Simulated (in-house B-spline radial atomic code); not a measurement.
Whole-atom quantities along the 21-electron series, configuration [Ar] 3d3. Breit and QED terms are first order and not part of the total energy; the density at the nucleus is averaged over the nuclear charge. Computed with a B-spline radial code for spherical atoms: Dirac-Hartree-Fock, average of the configuration, finite nuclei.

| ion | Z | E/Z² (Eh) | Σ<r²> (bohr²) | n(0)/Z³ (bohr⁻³) | Lamb diamagnetic shielding (ppm) | repulsion over attraction | Breit energy (eV) | self-energy (eV) | vacuum polarisation (eV) | Dirac less non-relativistic energy (Eh) |
| --- | --- | --- | --- | --- | --- | --- | --- | --- | --- | --- |
| Os55+ | 76 | -2.4873 | 0.44222 | 3.4762 | 7633.81 | 0.051867 | 449.56 | 420.34 | -78.137 | -951.73 |
| Ir56+ | 77 | -2.4963 | 0.42783 | 3.6242 | 7775.89 | 0.051111 | 469.66 | 442.2 | -83.415 | -1009.37 |
| Pt57+ | 78 | -2.5053 | 0.41408 | 3.7717 | 7919.96 | 0.050371 | 490.42 | 465.02 | -89.009 | -1069.81 |
| Au58+ | 79 | -2.5145 | 0.40092 | 3.931 | 8066.18 | 0.049646 | 511.86 | 488.84 | -94.956 | -1133.22 |
| Hg59+ | 80 | -2.5236 | 0.38831 | 4.0938 | 8214.57 | 0.048934 | 534 | 513.7 | -101.26 | -1199.67 |
| Tl60+ | 81 | -2.5329 | 0.37624 | 4.2707 | 8365.3 | 0.048236 | 556.85 | 539.66 | -107.97 | -1269.34 |
| Pb61+ | 82 | -2.5422 | 0.36467 | 4.4527 | 8518.38 | 0.047551 | 580.43 | 566.76 | -115.09 | -1342.32 |
| Bi62+ | 83 | -2.5516 | 0.35357 | 4.6467 | 8673.98 | 0.046878 | 604.77 | 595.04 | -122.66 | -1418.76 |
| Po63+ | 84 | ? | ? | ? | ? | ? | ? | ? | ? | ? |
| At64+ | 85 | -2.5706 | 0.33268 | 5.0773 | 8993.15 | 0.045568 | 655.79 | 655.35 | -139.25 | -1582.68 |
| Rn65+ | 86 | -2.5803 | 0.32286 | 5.2466 | 9156.41 | 0.044932 | 682.47 | 687.46 | -148.21 | -1670.07 |
| Fr66+ | 87 | -2.59 | 0.31341 | 5.4929 | 9323.14 | 0.044304 | 710.04 | 720.99 | -157.86 | -1761.88 |
| Ra67+ | 88 | -2.5999 | 0.30432 | 5.7426 | 9492.87 | 0.043686 | 738.46 | 756 | -168.11 | -1857.88 |
| Ac68+ | 89 | ? | ? | ? | ? | ? | ? | ? | ? | ? |
| Th69+ | 90 | -2.6201 | 0.28714 | 6.2791 | 9842.07 | 0.042479 | 798.01 | 830.74 | -190.57 | -2063.24 |
| Pa70+ | 91 | -2.6304 | 0.27903 | 6.6448 | 10022.6 | 0.041886 | 829.24 | 870.65 | -203.09 | -2173.47 |
| U71+ | 92 | -2.6407 | 0.27121 | 6.8731 | 10205.3 | 0.041308 | 861.33 | 912.33 | -215.97 | -2287.71 |
| Np72+ | 93 | -2.6514 | 0.26367 | 7.3044 | 10393.7 | 0.04073 | 894.57 | 955.99 | -230.23 | -2408.36 |
| Pu73+ | 94 | -2.662 | 0.2564 | 7.5639 | 10584.2 | 0.040168 | 928.69 | 1001.61 | -244.82 | -2533.15 |
| Am74+ | 95 | ? | ? | ? | ? | ? | ? | ? | ? | ? |
| Cm75+ | 96 | -2.6841 | 0.24259 | 8.4474 | 10981.4 | 0.039054 | 1000.44 | 1099.28 | -277.94 | -2801.99 |

Q: Fill in the row of Po63+.

A: E/Z² (Eh): -2.561; Σ<r²> (bohr²): 0.34292; n(0)/Z³ (bohr⁻³): 4.8428; Lamb diamagnetic shielding (ppm): 8832.1; repulsion over attraction: 0.046218; Breit energy (eV): 629.87; self-energy (eV): 624.55; vacuum polarisation (eV): -130.68; Dirac less non-relativistic energy (Eh): -1498.77.

Q: Fill in the row of Ac68+.

A: E/Z² (Eh): -2.61; Σ<r²> (bohr²): 0.29557; n(0)/Z³ (bohr⁻³): 6.0495; Lamb diamagnetic shielding (ppm): 9666.2; repulsion over attraction: 0.043076; Breit energy (eV): 767.81; self-energy (eV): 792.57; vacuum polarisation (eV): -179.11; Dirac less non-relativistic energy (Eh): -1958.54.

Q: Fill in the row of Am74+.

A: E/Z² (Eh): -2.6729; Σ<r²> (bohr²): 0.24937; n(0)/Z³ (bohr⁻³): 7.9487; Lamb diamagnetic shielding (ppm): 10780.1; repulsion over attraction: 0.039609; Breit energy (eV): 963.97; self-energy (eV): 1049.35; vacuum polarisation (eV): -260.7; Dirac less non-relativistic energy (Eh): -2664.29.

Q: With what power of Z does the column «Dirac less non-relativistic energy (Eh)» change over this range?

A: A fit of the logarithm of its size against log Z from Z = 76 to 96 has slope 4.62. An unscreened hydrogenic electron would give 4 at low Z; screening and relativity both raise the apparent power.

Cost: 42 timed runs behind this took 0.03 to 0.66 s of wall time each (median 0.24 s), on one thread (processor not recorded).
